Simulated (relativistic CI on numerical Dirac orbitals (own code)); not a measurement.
What each ingredient does to the levels of Es³³⁺

Base calculation: Dirac-Coulomb-Breit CI, orbitals from a KLI potential per configuration, a model potential for QED, unscaled Slater integrals.

Configurations in the expansion (outside the closed core [Kr] 4d10): 4f14 5s2 5p4, 4f14 5s 5p5, 4f14 5s2 5p3 5d, 4f14 5p6, 4f14 5s 5p4 5d, 4f14 5s2 5p3 5f, 4f14 5s2 5p3 5g, 4f14 5s 5p4 5f, 4f13 5s2 5p5, 4f14 5p5 5d, 4f14 5s 5p3 5d2, 4f14 5s2 5p3 6s, 4f14 5s2 5p2 5d 5f, 4f14 5s 5p4 5g, 4f14 5s2 5p3 6p, 4f14 5p5 5f, 4f14 5p5 6s, 4f13 5s2 5p4 5d, 4f14 5s 5p3 5d 6s, 4f14 5s 5p4 6s, 4f14 5s2 5p2 5f 6s, 4f14 5s2 5p3 6d, 4f14 5s2 5p2 5d2, 4f14 5s2 5p 5d3, 4f14 5s 5p2 5d3, 4f14 5s2 5p 5d2 5f, 4f14 5s2 5p 5d2 5g, 4f14 5s 5p2 5d2 5f, 4f14 5p4 5d2, 4f14 5p3 5d3, 4f14 5p3 5d2 5f, 4f14 5p3 5d2 5g, 4f14 5s2 5p2 6s2, 4f14 5s2 5p 5d 6s2, 4f14 5s 5p2 5d 6s2, 4f14 5s2 5p 5f 6s2, 4f14 5s2 5p 5g 6s2, 4f14 5s 5p2 5f 6s2. Double excitations out of closed p, d and f shells are left out; levels of such configurations are missing from the list, as are those of other unlisted configurations, and high levels can miss mixing partners. These lack a partner that the ground configuration has and come out too high: 4f13 5s2 5p4 5d, 4f14 5s2 5p3 6s, 4f14 5s 5p4 5g, 4f14 5s2 5p3 6p, 4f14 5s 5p4 6s.

Variants: (1) P86 correlation estimate; (2) Breit term removed; (3) configuration mixing switched off. Shifts of the energy above 4f14 5s2 5p4 3P_2, in cm⁻¹, for the lowest level and the first level of each name with at least 55 % of one term (blank where a level changes its place among those of its configuration and J or its character, or is not in the variant):

```csv
Level,Base,Δ(1),Δ(2),Δ(3)
4f14 5s2 5p4 3P_2,0,0,0,0
4f14 5s2 5p4 1S_0,53497,+3,-56,+1441
4f14 5s2 5p4 3P_1,893377,+7,+8989,+3778
4f14 5s2 5p4 1D_2,918800,+10,+9117,+5537
4f14 5s2 5p3 5d 3P°_0,1016949,+1652,+2018,+511
4f14 5s 5p5 3P°_2,1577948,+949,+2604,+20406
4f14 5s2 5p4 3P_0,1833461,+21,+17981,+11754
4f14 5s2 5p3 5d 3G°_5,2070952,+1664,+14515,+5218
4f14 5s2 5p2 5d2 3P_0,2085694,+3124,+4277,-7795
4f14 5s 5p5 3P°_0,2485351,+980,+11895,+15822
```

At this charge energies of transitions that change n are usually good to better than 1 %, and those within a shell (Δn = 0) to a few per cent.

Ionisation energy from the two ground configurations alone: base 1131.08 eV; P86 correlation estimate 1132.74 eV; Breit term removed 1132.2 eV. The NIST ASD value (theoretical) is 1140 eV.

LS names give the leading component of a level, which can be under half, so a name can repeat, a term be missing and a line seem to break the LS rules.

Time and hardware: 4 timed runs behind this took 17 to 21 s of wall time each, on one thread of AMD EPYC 7R43 (Zen 3). The hosts were shared, so the times are rough.
